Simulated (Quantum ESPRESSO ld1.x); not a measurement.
All-electron atom: the rhodium ion Rh+ in [Kr] 4d8. Calculated with ld1.x of Quantum ESPRESSO 7.5: scalar-relativistic Kohn-Sham, LDA (Slater exchange, VWN5 correlation), spin-polarised, spherical densities, point nucleus; open shells are filled with parallel spins first.

X-ray form factor f0, the Fourier transform of the density (f0(0) = 44):

| sin(theta)/lambda (1/angstrom) | f0 (electrons) |
|---|---|
| 0.05 | 43.337 |
| 0.1 | 41.524 |
| 0.15 | 38.980 |
| 0.2 | 36.142 |
| 0.25 | 33.330 |
| 0.3 | 30.727 |
| 0.4 | 26.397 |
| 0.5 | 23.188 |
| 0.6 | 20.803 |
| 0.8 | 17.303 |
| 1 | 14.415 |
| 1.25 | 11.281 |
| 1.5 | 8.887 |
| 2 | 6.264 |

Run time: the run behind this needed 1.7 s of wall time on one thread (processor not recorded).
